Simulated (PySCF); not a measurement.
Species: AlMe2(malonaldehydate), C₅H₉AlO₂.
Structure used (PBE0-D3(BJ)/def2-SVP), in Å, numbered top down from 1:
```
atom  x, y, z in Å
Al1    0.6267   -0.0155    0.4412
C2     0.3674   -0.0850    2.3775
H3    -0.6912    0.0140    2.6697
H4     0.9257    0.7145    2.8937
H5     0.7315   -1.0411    2.7915
C6     2.3823   -0.0048   -0.4178
H7     2.3189   -0.1025   -1.5143
H8     3.0149   -0.8318   -0.0524
H9     2.9306    0.9291   -0.2055
O10   -0.4193    1.3770   -0.2759
C11   -1.4523    1.2667   -0.9968
C12   -2.0281    0.0666   -1.4237
C13   -1.4747   -1.1683   -1.0726
O14   -0.4443   -1.3415   -0.3610
H15   -1.9275    2.2145   -1.3071
H16   -2.9224    0.0941   -2.0453
H17   -1.9668   -2.0864   -1.4410
```

Method: PBE0-D3(BJ)/def2-SVP geometry optimisation, gas phase (PySCF 2.14.0).

(1) Which atoms are bound to Al1, and at what distances?

(2) List the angles at Al1.

(3) Describe the arrangement about Al1 in numbers.

(4) What are the other bond lengths?

(5) Give some angles away from the centre.

## Answers

(1) 4 atoms: O10 1.883 Å, O14 1.884 Å, C6 1.955 Å, C2 1.955 Å. The nearest atom not counted as bound is H5, at 2.57 Å (others tie with it).

(2) 
```json
{"angle": "C2–Al1–C6", "degrees": "123.7", "distance of the outer atoms (Å)": "3.45"}
{"angle": "C2–Al1–O10", "degrees": "109.3", "distance of the outer atoms (Å)": "3.13"}
{"angle": "C6–Al1–O10", "degrees": "109.1", "distance of the outer atoms (Å)": "3.13"}
{"angle": "C6–Al1–O14", "degrees": "109.1", "distance of the outer atoms (Å)": "3.13"}
{"angle": "C2–Al1–O14", "degrees": "108.7", "distance of the outer atoms (Å)": "3.12"}
{"angle": "O10–Al1–O14", "degrees": "92.4", "distance of the outer atoms (Å)": "2.72"}
```

(3) Angles from 92.4° to 123.7°; τ4 = (360° − α − β)/141° = 0.90 with α and β the two widest (0 for a square, 1 for a tetrahedron).

(4) C2–H3 and 5 like bonds 1.103 Å; O10–C11, C13–O14 1.264 Å; C11–C12, C12–C13 1.398 Å; C11–H15, C13–H17 1.105 Å; C12–H16 1.089 Å.

(5) Al1–O10–C11 127.3°, O10–C11–C12 125.8°, C11–C12–C13 121.2°.

Point group: near C2v, missed by 0.28 Å at most; the miss may be what the optimiser left on a soft mode (C2 holds within 0.08 Å). Charge 0, singlet. PBE0-D3(BJ)/def2-SVP frequencies: not computed here.

One conformer stands for the species.

Timing: the PBE0-D3(BJ)/def2-SVP geometry optimisation behind this (17 atoms in its input) took 2.2 min of wall time on one thread of Arm Neoverse V1, with a peak memory of 0.64 GiB. The host was shared with other jobs, which can slow a run.
